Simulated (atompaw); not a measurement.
# Cutoff test, mercury, PAW (atompaw)

| Quantity | Value |
| --- | --- |
| Element | Hg (Z = 80) |
| Generator | atompaw 4.2.0.5 |
| Type | PAW |
| Functional | LDA (PW92) |
| Relativity | scalar-relativistic |
| Frozen core | [Xe] 4f14 |
| Valence charge | 12 |
| Reference configuration | 5d10 6s1.5 6p0.5 |
| Partial waves | 6s (bound): rc 2.65 bohr; 6s channel at 3.1 Ry: rc 3.00 bohr; 6p (bound): rc 3.00 bohr; 6p channel at 3.45 Ry: rc 3.00 bohr; 5d (bound): rc 3.00 bohr; 5d channel at 1.9 Ry: rc 2.25 bohr |
| Local potential | bessel scheme, radius 2.30 bohr |
| Core correction | smooth core density matched at 2.40 bohr |
| Augmentation charge | besselshape compensation charge, radius 2.35 bohr; PAW radius 3.00 bohr; waves and projectors: custom polynom2 7 10 vanderbiltortho |

The pseudo-atom Hamiltonian at the reference potential is diagonalised in spherical Bessel functions j_l(qr) that vanish at 20 bohr, with q² up to the cutoff. All-electron valence levels (Ry): 6s -0.5854, 6p -0.1325, 5d -0.8225.

Task: How do the lowest levels (Ry) of each channel move with the cutoff, and are there ghosts?

Result:

```csv
cutoff (Ry),s #1,p #1,p #2,d #1,d #2,f #1,Σ f·Δε (mRy)
8,-0.5839,-0.1320,0.0307,-0.8076,0.0462,0.0980,150.6
15,-0.5849,-0.1324,0.0306,-0.8203,0.0462,0.0980,22.5
21,-0.5852,-0.1325,0.0306,-0.8217,0.0462,0.0980,8.2
35,-0.5853,-0.1325,0.0306,-0.8223,0.0462,0.0980,1.9
45,-0.5854,-0.1325,0.0306,-0.8224,0.0462,0.0980,1.1
60,-0.5854,-0.1325,0.0306,-0.8224,0.0462,0.0980,0.4
400,-0.5854,-0.1325,0.0306,-0.8225,0.0462,0.0980,0.0
```

Result: no extra level below or beside the all-electron valence levels (s, p, d, f tested); 10 mRy is reached at 21 Ry and 1 mRy at 50 Ry.

Timing: the atompaw run behind this needed 9.9 s (wall time) on one thread (processor not recorded).
